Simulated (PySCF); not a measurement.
CH5BF2O2, neutral, multiplicity 1. Atoms are numbered in the order given.

```xyz
11

B      0.1528     0.3073     0.6341
F     -0.1362     1.4923     0.0278
F      1.4441     0.1476     1.0525
O     -0.8845    -0.2996     1.3165
H     -0.5462    -1.0210     1.8732
C     -0.8419    -0.7051    -1.7723
O      0.3122    -0.7663    -0.9212
H     -1.0122     0.3219    -2.1547
H     -1.6971    -0.9930    -1.1342
H     -0.7429    -1.4236    -2.6110
H      1.0940    -0.4218    -1.3958
```

The structure is a stationary point at PBE-D3(BJ)/def2-SVP. The structure was generated by enumeration; whether it is a known compound was not checked. Other conformers were not sampled.

The numbers are results of PySCF with PBE0/pcSseg-1, not measurements.

GIAO shieldings, no solvent; atoms listed in one row are averaged. δ = σ(ref) − σ: ¹¹B against BF3 (σ = 88.8 ppm); ¹⁹F against CFCl3 (σ = 167.2 ppm); ¹⁷O against H2O (σ = 334.2 ppm); ¹H against TMS (σ = 31.56 ppm); ¹³C against TMS (σ = 186.3 ppm), references at their B3LYP-D3(BJ)/def2-TZVP geometries, non-relativistic.

Computed chemical shifts:
```
nucleus        atoms  count  δ (ppm)
-------  -----------  -----  -------
¹¹B               B1      1     -3.9
¹⁹F               F3      1   -150.2
¹⁹F               F2      1   -165.4
¹⁷O               O4      1     68.4
¹⁷O               O7      1     57.5
¹H       H8, H9, H10      3     4.18
¹H                H5      1     2.44
¹H               H11      1     1.93
¹³C               C6      1     56.5
```
